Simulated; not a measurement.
The curium ion Cm2+, 94 electrons, occupied as [Rn] 5f8.

All-electron calculation, Dirac Kohn-Sham, B86b exchange with PBE correlation, spin-unpolarised, spherical densities, finite nucleus; open shells are shared between the two j in proportion to 2j + 1; Fermi nuclear charge, rms radius 5.8153 fm. Program: a radial shooting solver on a logarithmic mesh with Libxc functionals.

Energy parts (Ry):
total: -62681.3636
kinetic: 78523.8637
electron-nucleus: -163317.5532
Hartree: 23152.2750
exchange-correlation: -1039.9491

Orbitals (lengths in bohr, moments of r in powers of bohr):
| orbital | occ. | eigenvalue (Ry) | <r^4> | <r> |
|---|---|---|---|---|
| 1s1/2 | 2 | -9435.780 | 1.560e-07 | 0.01281 |
| 2s1/2 | 2 | -1792.122 | 0.00002069 | 0.05290 |
| 2p1/2 | 2 | -1732.903 | 0.00001164 | 0.04254 |
| 2p3/2 | 4 | -1384.535 | 0.00002368 | 0.05333 |
| 3s1/2 | 2 | -459.2357 | 0.0007342 | 0.1380 |
| 3p1/2 | 2 | -431.7268 | 0.0006162 | 0.1292 |
| 3p3/2 | 4 | -350.5632 | 0.001032 | 0.1486 |
| 3d3/2 | 4 | -306.8123 | 0.0006460 | 0.1278 |
| 3d5/2 | 6 | -290.7520 | 0.0007468 | 0.1334 |
| 4s1/2 | 2 | -120.5661 | 0.01457 | 0.2987 |
| 4p1/2 | 2 | -107.9001 | 0.01465 | 0.2961 |
| 4p3/2 | 4 | -86.28907 | 0.02326 | 0.3337 |
| 4d3/2 | 4 | -66.10747 | 0.02379 | 0.3287 |
| 4d5/2 | 6 | -62.19105 | 0.02695 | 0.3397 |
| 4f5/2 | 6 | -35.62031 | 0.02668 | 0.3250 |
| 4f7/2 | 8 | -34.56300 | 0.02832 | 0.3303 |
| 5s1/2 | 2 | -27.94837 | 0.2493 | 0.6144 |
| 5p1/2 | 2 | -22.85469 | 0.2931 | 0.6355 |
| 5p3/2 | 4 | -17.48393 | 0.4710 | 0.7154 |
| 5d3/2 | 4 | -9.99633 | 0.7631 | 0.7913 |
| 5d5/2 | 6 | -9.19652 | 0.8795 | 0.8193 |
| 5f5/2 | 3.42857 | -1.28272 | 8.577 | 1.252 |
| 5f7/2 | 4.57143 | -1.18589 | 10.24 | 1.297 |
| 6s1/2 | 2 | -4.85483 | 6.183 | 1.361 |
| 6p1/2 | 2 | -3.37139 | 10.09 | 1.520 |
| 6p3/2 | 4 | -2.53395 | 18.98 | 1.775 |
| 6d3/2 | 0 | -0.99921 | 110.8 | 2.656 |
| 6d5/2 | 0 | -0.94672 | 132.4 | 2.782 |
| 7s1/2 | 0 | -1.09780 | 237.5 | 3.397 |
| 7p1/2 | 0 | -0.80317 | 476.7 | 4.031 |
| 7p3/2 | 0 | -0.69513 | 765.2 | 4.552 |

The highest occupied level is 5f7/2 at -16.135 eV. Summed over all electrons, <r^2> = 55.64 bohr^2, which gives a Langevin (diamagnetic) susceptibility term of -44.1 x 10^-6 cm^3/mol. For comparison, the ionisation energy in NIST's Atomic Spectra Database is 20.1 eV (semi-empirical). In exact Kohn-Sham theory the highest level is minus the ionisation energy, but local and semilocal functionals leave it too shallow, through self-interaction and a potential that decays too fast; potentials with the right tail come closer. The density falls to 0.001 e/bohr^3 at r = 3.68 bohr. The electron density at the nucleus is 8.673e+06 e/bohr^3.

Beside tabulated values, note that spin-unpolarised runs miss the spin-polarisation part of the exchange energy of open shells.

The run behind this took 0.29 s of wall time on one thread (processor not recorded).
